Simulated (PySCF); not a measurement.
C$_{4}$H$_{7}$O (SMILES [CH2]C(=O)CC), doublet (typed; the unrestricted solution is spin-contaminated), at a GFN2-xTB geometry; HF/6-31G, COSMO(water) run with PySCF.

The PySCF input:
```python
from pyscf import gto, scf, solvent

mol = gto.M(
    atom='''
C     1.44538618   -0.75545318    0.15110059
C     0.54928130    0.30714411   -0.12707092
O     0.80445865    1.18727920   -0.94824268
C    -0.75090609    0.30809842    0.66063153
C    -1.67588226   -0.77857191    0.11416081
H     1.23383447   -1.48545118    0.91118282
H     2.41119489   -0.77120502   -0.32326538
H    -0.54594098    0.12537383    1.71682460
H    -1.22109494    1.28607918    0.55487985
H    -2.60737739   -0.79427592    0.67530114
H    -1.90331819   -0.58692520   -0.93180302
H    -1.21024177   -1.75913405    0.18988933
''',
    basis='6-31g',
    spin=1,
    verbose=4,
)

mf = scf.UHF(mol)
mf = mf.PCM()
mf.with_solvent.method = 'COSMO'
mf.with_solvent.eps = 78.3553
mf.kernel()
```

It wrote (shortened):

```
PySCF version 2.14.0

[INPUT] verbose = 4
[INPUT] num. atoms = 12
[INPUT] num. electrons = 39
[INPUT] charge = 0
[INPUT] spin (= nelec alpha-beta = 2S) = 1
[INPUT] symmetry False subgroup None
[INPUT] Mole.unit = angstrom
[INPUT] Symbol           X                Y                Z      unit          X                Y                Z       unit  Magmom
[INPUT]  1 C      1.445386180000  -0.755453180000   0.151100590000 AA    2.731384024431  -1.427599610132   0.285538732360 Bohr   0.0
[INPUT]  2 C      0.549281300000   0.307144110000  -0.127070920000 AA    1.037991222345   0.580418248673  -0.240129237197 Bohr   0.0
[INPUT]  3 O      0.804458650000   1.187279200000  -0.948242680000 AA    1.520206527037   2.243632521393  -1.791918964824 Bohr   0.0
[INPUT]  4 C     -0.750906090000   0.308098420000   0.660631530000 AA   -1.419006855368   0.582221633211   1.248412660952 Bohr   0.0
[INPUT]  5 C     -1.675882260000  -0.778571910000   0.114160810000 AA   -3.166958488417  -1.471287678180   0.215732665059 Bohr   0.0
[INPUT]  6 H      1.233834470000  -1.485451180000   0.911182820000 AA    2.331609231348  -2.807095901612   1.721885979209 Bohr   0.0
[INPUT]  7 H      2.411194890000  -0.771205020000  -0.323265380000 AA    4.556497975051  -1.457366273690  -0.610883033753 Bohr   0.0
[INPUT]  8 H     -0.545940980000   0.125373830000   1.716824600000 AA   -1.031678932377   0.236922201888   3.244328297916 Bohr   0.0
[INPUT]  9 H     -1.221094940000   1.286079180000   0.554879850000 AA   -2.307535008692   2.430337424705   1.048570948540 Bohr   0.0
[INPUT] 10 H     -2.607377390000  -0.794275920000   0.675301140000 AA   -4.927229170483  -1.500963956137   1.276134206207 Bohr   0.0
[INPUT] 11 H     -1.903318190000  -0.586925200000  -0.931803020000 AA   -3.596750107003  -1.109127883606  -1.760852509843 Bohr   0.0
[INPUT] 12 H     -1.210241770000  -1.759134050000   0.189889330000 AA   -2.287025489809  -3.324281570897   0.358838827677 Bohr   0.0

nuclear repulsion = 168.860748837917
number of shells = 39
number of NR pGTOs = 138
number of NR cGTOs = 59
basis = 6-31g
ecp = {}

******** <class 'pyscf.solvent._attach_solvent.PCMUHF'> ********
method = PCMUHF
initial guess = minao
damping factor = 0
level_shift factor = 0
DIIS = <class 'pyscf.scf.diis.CDIIS'>
diis_start_cycle = 1
diis_space = 8
diis_damp = 0
SCF conv_tol = 1e-09
SCF conv_tol_grad = None
SCF max_cycles = 50
direct_scf = True
direct_scf_tol = 1e-13
number electrons alpha = 20  beta = 19
******** <class 'pyscf.solvent.pcm.PCM'> (In testing) ********

WARN: PCM is an experimental feature. It is still in testing.
Features and APIs may be changed in the future.

lebedev_order = 29 (302 grids per sphere)
eps = 78.3553
frozen = False
Set gradient conv threshold to 3.16228e-05
PCM E_diel = -0.00032432452527161
Solvent Energy = -0.00032432452527161
init E= -231.131658509639

PCM E_diel = -0.0352806484883608
Solvent Energy = -0.0352806484883608
cycle= 1 E= -230.136185312439  delta_E= 0.995  |g|= 0.502  |ddm|= 2.14
PCM E_diel = -0.010367528737068
Solvent Energy = -0.010367528737068
cycle= 2 E= -230.218792233409  delta_E= -0.0826  |g|= 0.39  |ddm|= 0.834
PCM E_diel = -0.017489697214496
Solvent Energy = -0.017489697214496
cycle= 3 E= -230.277414082229  delta_E= -0.0586  |g|= 0.0512  |ddm|= 0.393
PCM E_diel = -0.0156741154149333
Solvent Energy = -0.0156741154149333
cycle= 4 E= -230.282232749207  delta_E= -0.00482  |g|= 0.0284  |ddm|= 0.121
PCM E_diel = -0.0147358188781385
Solvent Energy = -0.0147358188781385
cycle= 5 E= -230.284115493031  delta_E= -0.00188  |g|= 0.0209  |ddm|= 0.0665
PCM E_diel = -0.0134153568004989
Solvent Energy = -0.0134153568004989
cycle= 6 E= -230.285976114868  delta_E= -0.00186  |g|= 0.014  |ddm|= 0.0847
PCM E_diel = -0.0124321219379591
Solvent Energy = -0.0124321219379591
cycle= 7 E= -230.287082028077  delta_E= -0.00111  |g|= 0.00997  |ddm|= 0.0614
PCM E_diel = -0.0113374738495742
Solvent Energy = -0.0113374738495742
cycle= 8 E= -230.287897328953  delta_E= -0.000815  |g|= 0.00491  |ddm|= 0.075
PCM E_diel = -0.0108619697818988
Solvent Energy = -0.0108619697818988
cycle= 9 E= -230.288036717453  delta_E= -0.000139  |g|= 0.00172  |ddm|= 0.0359
PCM E_diel = -0.0108131117643729
Solvent Energy = -0.0108131117643729
cycle= 10 E= -230.288042857658  delta_E= -6.14e-06  |g|= 0.000811  |ddm|= 0.00499
PCM E_diel = -0.0107072062903644
Solvent Energy = -0.0107072062903644
cycle= 11 E= -230.288045249247  delta_E= -2.39e-06  |g|= 0.000246  |ddm|= 0.0066
PCM E_diel = -0.0107330084204891
Solvent Energy = -0.0107330084204891
cycle= 12 E= -230.288045434269  delta_E= -1.85e-07  |g|= 9.09e-05  |ddm|= 0.0021
PCM E_diel = -0.0107240563583614
Solvent Energy = -0.0107240563583614
cycle= 13 E= -230.288045472423  delta_E= -3.82e-08  |g|= 3.22e-05  |ddm|= 0.000625
PCM E_diel = -0.0107240638405924
Solvent Energy = -0.0107240638405924
cycle= 14 E= -230.288045474688  delta_E= -2.26e-09  |g|= 2.21e-05  |ddm|= 7.87e-05
PCM E_diel = -0.0107236290220553
Solvent Energy = -0.0107236290220553
cycle= 15 E= -230.288045476227  delta_E= -1.54e-09  |g|= 1.64e-05  |ddm|= 6.78e-05
PCM E_diel = -0.0107235156536398
Solvent Energy = -0.0107235156536398
cycle= 16 E= -230.288045477818  delta_E= -1.59e-09  |g|= 1.1e-05  |ddm|= 8.61e-05
PCM E_diel = -0.0107234644196745
Solvent Energy = -0.0107234644196745
cycle= 17 E= -230.288045478664  delta_E= -8.46e-10  |g|= 6.89e-06  |ddm|= 7.08e-05
PCM E_diel = -0.0107234464308875
Solvent Energy = -0.0107234464308875
Extra cycle  E= -230.288045478783  delta_E= -1.19e-10  |g|= 5.73e-06  |ddm|= 1.36e-05
converged SCF energy = -230.288045478783  <S^2> = 0.89762545  2S+1 = 2.1425456
```
